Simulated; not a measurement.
Total energies of Si₆C (the lowest singlet isomer of a short search) from the program at PBE0-D4/def2-TZVP, gas phase (1 Eh = 27.2114 eV = 2625.5 kJ/mol). The reference geometry is relaxed at PBE0-D4/def2-SVP.

```xyz
7

Si    1.807    0.400    1.274
Si   -0.150   -2.219    0.322
Si   -1.204    1.458   -1.535
Si   -1.500   -0.473   -0.283
Si    0.862   -0.235   -1.126
Si    0.001    1.535    0.446
C     0.186   -0.467    0.903
```

```csv
state,geometry,energy (Eh)
charge 0 singlet,reference,-1774.30231
charge 1 doublet,reference,-1774.01549
free Si atom (triplet),–,-289.24943
free C atom (triplet),–,-37.80537
```

Q: Work out the vertical ionisation energy to the doublet.

A: E(charge 1 doublet) − E(charge 0 singlet) = -1774.01549 − (-1774.30231) = 0.28682 Eh = 7.80 eV. For comparison, −ε of the highest occupied level is 6.23 eV at this level, 1.57 eV less.

Q: What is the binding energy per atom against free atoms?

A: Atoms: 6 × (-289.24943) + 1 × (-37.80537) = -1773.30195 Eh. Binding: -1773.30195 − (-1774.30231) = 1.00036 Eh = 27.22 eV, or 3.89 eV for each of 7 atoms (no zero-point energy, no counterpoise term).

The structure comes from a short search, and lower isomers may exist.

Of two timed runs behind this (PBE0-D4/def2-TZVP single point; inputs of 7 atoms), the shorter needed 7.5 s of wall time and the longer 34 s, on 4 threads of Intel Xeon Platinum 8375C. Launch command: `dft run in.yaml --threads 4 --pin off --events-out ev --progress --plain --max-ram 4787MiB`. The hosts were shared with other jobs. The program was a development build.
